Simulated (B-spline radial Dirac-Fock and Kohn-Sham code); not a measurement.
Level of theory: a relativistic independent-particle model: LDA orbitals of the hole state, radiative multipoles to third order, Auger rates from the Coulomb interaction with a continuum orbital, Dirac-Fock energies; a B-spline atomic structure program. Free neutral atoms.

Question: Order these holes by natural width, smallest first.
A. Mn L2 (2p1/2)
B. Cm M4 (3d3/2)
C. Pm L2 (2p1/2)
D. Re M5 (3d5/2)
E. Fe L3 (2p3/2)

Answer: A (0.367 eV), E (0.424 eV), D (1.96 eV), C (3.66 eV), B (4.27 eV).

Values without a named source are computed, but for edge energies of neutral atoms, which are taken from tables.
